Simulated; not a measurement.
Te42+, configuration [Ne] (the NIST ground configuration).

Method: Dirac Kohn-Sham, PBE, spin-unpolarised, spherical densities, finite nucleus; Fermi nuclear charge, rms radius 4.7423 fm; computed with a radial shooting solver on a logarithmic mesh with Libxc functionals.

Energy parts (eV):
total: -139640.863
kinetic: 149281.489
electron-nucleus: -300953.163
Hartree: 14466.891
exchange-correlation: -2436.080

Orbitals (lengths in bohr, moments of r in powers of bohr):
orbital	occ.	eigenvalue (eV)	<r>
1s1/2	2	-34415.47	0.02779
2s1/2	2	-7473.174	0.1171
2p1/2	2	-7209.491	0.09860
2p3/2	4	-6922.836	0.1039

The highest occupied level is 2p3/2 at -6922.8 eV. The electron density at the nucleus is 2.233e+05 e/bohr^3. Summed over all electrons, <r^2> = 0.1105 bohr^2, which gives a Langevin (diamagnetic) susceptibility term of -0.0875 x 10^-6 cm^3/mol.

The run behind this took 0.03 s (wall time) on one thread of Intel Xeon Platinum 8559C. The host was shared with other jobs, which can slow a run.
